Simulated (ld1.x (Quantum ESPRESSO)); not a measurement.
Transferability test, RRKJ potential for Pa

ld1.x (Quantum ESPRESSO) 7.5 input, shortened:

```
&input
   title='Pa', zed=91., rel=2, dft='PBE', iswitch=3,
   config='[Rn] 5f2 6d2 7s1 7p0', rel_dist='average'
 /
 &inputp
   pseudotype=2, tm=.false., rho0=0.005, lloc=1,
   nlcc=.false.
 /
4
6S  1  0   2.00   0.00  2.60  2.60  0.0
6D  3  2   2.00   0.00  3.60  3.60  0.0
5F  4  3   2.00   0.00  1.55  1.55  0.0
6P  2  1   6.00   0.00  2.45  2.45  0.0
 &test
   configts(1)='5f2 6s2 6p6 6d2 7s1 7p0'
 /
```

Open shells are filled in proportion to 2j + 1 (rel_dist='average').

Occupied shells without a wave of their own: 7s. They enter only through the test configuration that unscreens the potential.

Energies are relative to the spin-unpolarised reference configuration 5f2 6s2 6p6 6d2 7s1 7p0; without spin polarisation the order of configurations can differ from experiment. Not all tests gave a result: 2 of 7 tests not solved or not reliable. Left out of the table: 5f2 6s2 6p6 6d0 7s2 7p1 (solver errors, printed error -870 meV); 5f2 6s2 6p6 6d1 7s1 7p1 (solver errors, printed error -1.7 eV). The p channel is local and has no spin–orbit splitting in the pseudo-atom.

| valence configuration | charge | ΔE all-electron (eV) | error AE − PS (meV) |
| --- | --- | --- | --- |
| 5f2 6s2 6p6 6d1 7s2 7p0 | 0 | -1.856 | +727 |
| 5f2 6s2 6p6 6d1 7s1 7p0 | +1 | 4.741 | -11 |
| 5f2 6s2 6p6 6d1 7s0 7p0 | +2 | 16.564 | -1263 |
| 5f2 6s2 6p6 6d0 7s0 7p0 | +3 | 34.413 | -1693 |
| 5f2 6s2 6p5 6d1 7s2 7p0 | +1 | 25.506 | +1635 |

These tests converged, but a pseudo level misses the all-electron one widely, so the file describes the atom poorly there or has found another state: 5f2 6s2 6p6 6d1 7s2 7p0: 6p by 6.2 eV; 5f2 6s2 6p6 6d1 7s1 7p0: 6p by 5.8 eV; 5f2 6s2 6p6 6d1 7s0 7p0: 6p by 5.3 eV; 5f2 6s2 6p6 6d0 7s0 7p0: 6p by 5.4 eV (a node warning on the way); 5f2 6s2 6p5 6d1 7s2 7p0: 6p by 6.7 eV. The 7s level has no wave, so the channel is fitted at the deeper level alone: the likely source of the large errors.

A Bessel basis up to 400 Ry misses an occupied level by 1.03 Ry, so cutoffs and ghosts were not judged. The potential misses its own reference levels by up to 5.8 eV, so it is not fit for use.

Cost: the run behind this took 3 s (wall time) on one thread (processor not recorded).
